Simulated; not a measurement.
Input (B97M-V/def2-TZVPD):

Input:
```yaml
crystal:
  periodic: [false, false, false]
  atoms:
    - {symbol: Sb, position_ang: [-0.01602737, -0.01947852, 0.03811055]}
    - {symbol: H, position_ang: [-0.53320809, 1.26927154, -0.97307230]}
    - {symbol: H, position_ang: [1.35060378, -0.27586713, -0.97056559]}
basis:
  gaussian:
    orbitals: def2-TZVPD
hamiltonian:
  xc: {name: B97M-V}
magnetization: {spin_polarized: true, initial_magnetization: 1}
output: {forces: true}
```

Output:

```
Functional definition: B97M-V
integrals: 0.02 GiB planned
515 factors; their error is unknown
mean field: 0.28 GiB planned
mean field evaluation 1: about -6568.6413 eV, gradient 8.1e0 eV
mean field evaluation 2: about -6568.6894 eV, gradient 9.3e0 eV
mean field evaluation 4: about -6569.2367 eV, gradient 3.7e-1 eV
mean field evaluation 8: about -6569.2303 eV, gradient 1.3e-1 eV
mean field evaluation 16: about -6569.2304 eV, gradient 3.4e-5 eV
mean field -6569.23037791 eV, -241.4147636041 hartree, gradient 3.4e-5 eV, S^2 0.754021; 0 other end points of the search recorded, 0 dependent functions left out
the calculation of the forces begins
reference -6569.23042820 eV, -241.4147654521 hartree; 13, 12 occupied and 61, 62 virtual orbitals, 515 factors
Total energy: -6569.23042820 eV, -241.4147654521 hartree
Atom 0 at    -0.016027    -0.019479     0.038111 Å, force    -0.019164    -0.023291     0.045569 eV/Å
Atom 1 at    -0.533208     1.269272    -0.973072 Å, force    -0.016141     0.032744    -0.022819 eV/Å
Atom 2 at     1.350604    -0.275867    -0.970566 Å, force     0.035305    -0.009453    -0.022750 eV/Å
Dipole moment:    -0.036681    -0.044580     0.087223 e Å
```
